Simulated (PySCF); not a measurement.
C3H13NSi2, SMILES CNC(C)([SiH3])[SiH3]. Atoms are numbered in the order given.

```xyz
19

C      1.9215     1.2356    -0.8059
N      1.1476     0.0074    -0.8299
C      0.1234    -0.1646     0.2119
C      0.6834    -0.3713     1.6374
Si    -1.1089     1.2969     0.2119
Si    -0.8518    -1.6967    -0.3751
H      2.4240     1.4610     0.1596
H      2.6981     1.1880    -1.5847
H      1.2779     2.0977    -1.0517
H      1.7782    -0.7963    -0.8176
H      1.2911     0.4893     1.9659
H      1.3269    -1.2692     1.6825
H     -0.1197    -0.5060     2.3814
H     -1.5048     1.6670    -1.1789
H     -2.3246     0.8827     0.9787
H     -0.5295     2.4970     0.8946
H     -1.7875    -2.1894     0.6838
H     -1.6269    -1.3971    -1.6142
H      0.1440    -2.7781    -0.6650
```
Charge 0, spin multiplicity 1.

The structure is a stationary point at r2SCAN-D4/def2-SVP. This is a generated structure with no PubChem entry under its InChIKey; it may be hypothetical. The values are those of a single conformer.

Calculation: CAM-B3LYP/def2-TZVP in PySCF.

Atomic charges (e):

```tsv
atom	Löwdin	meta-Löwdin
C1	-0.36	-0.22
N2	-0.02	-0.36
C3	-0.55	-0.29
C4	?	-0.34
Si5	0.28	0.49
Si6	0.28	0.50
H7	0.10	0.08
H8	0.12	0.12
H9	0.12	0.11
H10	?	0.21
H11	?	0.11
H12	?	0.10
H13	?	0.11
H14	?	-0.09
H15	?	-0.10
H16	?	-0.10
H17	?	-0.11
H18	?	-0.09
H19	?	-0.11
```

Problem. What belongs in the gaps? (The exact figures need the calculation; the answer reports its results.)

Solution. 
- C4, Löwdin: -0.31
- H10, Löwdin: 0.17
- H11, Löwdin: 0.12
- H12, Löwdin: 0.12
- H13, Löwdin: 0.13
- H14, Löwdin: -0.03
- H15, Löwdin: -0.03
- H16, Löwdin: -0.04
- H17, Löwdin: -0.04
- H18, Löwdin: -0.03
- H19, Löwdin: -0.04

Problem. Give the Mayer and Wiberg (Löwdin basis) orders of the bonds. (Estimate from the structure and the level; the computed values follow.)

Solution. 
```json
[
 {"bond": "C1–N2", "Mayer": "0.97", "Wiberg": "1.41"},
 {"bond": "N2–C3", "Mayer": "0.89", "Wiberg": "1.29"},
 {"bond": "C3–C4", "Mayer": "0.94", "Wiberg": "1.22"},
 {"bond": "C3–Si5", "Mayer": "0.92", "Wiberg": "1.03"},
 {"bond": "C3–Si6", "Mayer": "0.94", "Wiberg": "1.03"},
 {"bond": "C1–H7", "Mayer": "0.96", "Wiberg": "0.92"},
 {"bond": "C1–H8", "Mayer": "0.98", "Wiberg": "0.92"},
 {"bond": "C1–H9", "Mayer": "0.97", "Wiberg": "0.91"},
 {"bond": "N2–H10", "Mayer": "0.93", "Wiberg": "0.88"},
 {"bond": "C4–H11", "Mayer": "0.97", "Wiberg": "0.90"},
 {"bond": "C4–H12", "Mayer": "0.97", "Wiberg": "0.90"},
 {"bond": "C4–H13", "Mayer": "0.97", "Wiberg": "0.89"},
 {"bond": "Si5–H14", "Mayer": "0.96", "Wiberg": "0.95"},
 {"bond": "Si5–H15", "Mayer": "0.96", "Wiberg": "0.94"},
 {"bond": "Si5–H16", "Mayer": "0.95", "Wiberg": "0.94"},
 {"bond": "Si6–H17", "Mayer": "0.95", "Wiberg": "0.94"},
 {"bond": "Si6–H18", "Mayer": "0.96", "Wiberg": "0.94"},
 {"bond": "Si6–H19", "Mayer": "0.95", "Wiberg": "0.94"}
]
```
